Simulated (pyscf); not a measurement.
# `[NH2][Nb](=[O])([OH])[OH]`, singlet

Gas-phase minimum from PySCF at ωB97X-D3(BJ)/def2-SVP, one conformer. 

```xyz
9

N     -0.3277    -0.9797     1.3196
Nb    -1.2096    -0.3270    -0.3188
O     -2.7119    -1.1043    -0.3452
O     -0.1718    -0.7750    -1.8520
O     -1.4102     1.5659    -0.2514
H     -0.7299    -1.6425     1.9771
H      0.5997    -0.6988     1.6311
H     -0.2950    -1.3924    -2.5788
H     -2.1679     2.1502    -0.1563
```

Bonded distances (Å): N1–Nb2 1.972, N1–H6 1.017, N1–H7 1.018, Nb2–O3 1.692, Nb2–O4 1.905, Nb2–O5 1.905, O4–H8 0.962, O5–H9 0.962. Angles (°): Nb2–N1–H6 125.2, Nb2–N1–H7 124.8, H6–N1–H7 110.0, N1–Nb2–O3 105.0, N1–Nb2–O4 110.3, N1–Nb2–O5 110.3, O3–Nb2–O4 111.3, O3–Nb2–O5 111.3, O4–Nb2–O5 108.6, Nb2–O4–H8 133.6, Nb2–O5–H9 133.7.

Properties at ωB97X-D3(BJ)/def2-SVP:

```
Item                                                                                                                                                                                                                                Value
---------------------------------------------------------------------------------------------------------------------  ------------------------------------------------------------------------------------------------------------------
Harmonic wavenumbers, unscaled                                                                                         184, 193, 196, 196, 213, 331, 349, 359, 462, 471, 488, 577, 706, 729, 748, 1063, 1519, 3591, 3688, 3958, 3962 cm⁻¹
Zero-point energy                                                                                                                                                                                                           34.3 kcal/mol
Rotational symmetry number                                                                                                                                                                                                              1
Entropy of this conformer at 298 K and 1 atm, rigid rotor and harmonic oscillator, modes under 100 cm⁻¹ raised to 100                                                                                                     359.2 J/(mol K)
Dipole moment                                                                                                                                                                                                                      1.20 D
```

Single-point totals, which compare only within one level:

| level | total energy (hartree) |
|---|---|
| ωB97X-D3(BJ)/def2-TZVP | -340.22470 |
| PBE/def2-TZVP | -339.89363 |
| r²SCAN/def2-TZVP | -340.05974 |
| B3LYP-D3(BJ)/def2-TZVP | -340.19318 |
| PBE0-D3(BJ)/def2-TZVP | -339.84260 |
| M06-2X/def2-TZVP | -339.92717 |
| ωB97M-D3(BJ)/def2-TZVP | -340.16953 |

Soft torsions are taken as harmonic, which can shift the entropy by several J/(mol K). Elements past Kr carry the def2 core potentials, without spin-orbit coupling.
